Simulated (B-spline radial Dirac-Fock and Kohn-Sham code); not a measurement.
# X-ray scattering factor of Np¹⁴⁺

System: the Np¹⁴⁺ ion, [Xe] 4f14 5d10 6s1.

Method: Dirac-Fock densities. Computed with a radial atomic solver. f₀ is the Fourier transform of the spherical electron density, S the Waller-Hartree incoherent function, and s = sin θ/λ.

```
s (Å⁻¹)      f₀       S
      0  79.000   0.000
   0.05  78.659   0.316
    0.1  77.655   1.216
   0.15  76.046   2.574
    0.2  73.922   4.228
   0.25  71.391   6.031
    0.3  68.573   7.879
   0.35  65.581   9.718
    0.4  62.522  11.529
   0.45  59.483  13.311
    0.5  56.533  15.066
    0.6  51.074  18.484
    0.7  46.331  21.760
    0.8  42.294  24.871
    0.9  38.855  27.787
      1  35.878  30.472
    1.1  33.243  32.898
    1.2  30.860  35.070
    1.4  26.660  38.805
    1.6  23.117  42.015
    1.8  20.234  44.911
      2  17.993  47.579
    2.5  14.510  53.431
      3  12.455  58.077
    3.5  10.680  61.540
      4   9.012  64.123
      5   6.513  67.789
      6   5.214  70.335
```

f₀ starts at the number of electrons, 79, and has fallen to half at s ≈ 0.88 Å⁻¹. The sum of ⟨r²⟩ over the electrons is 18.62 bohr².
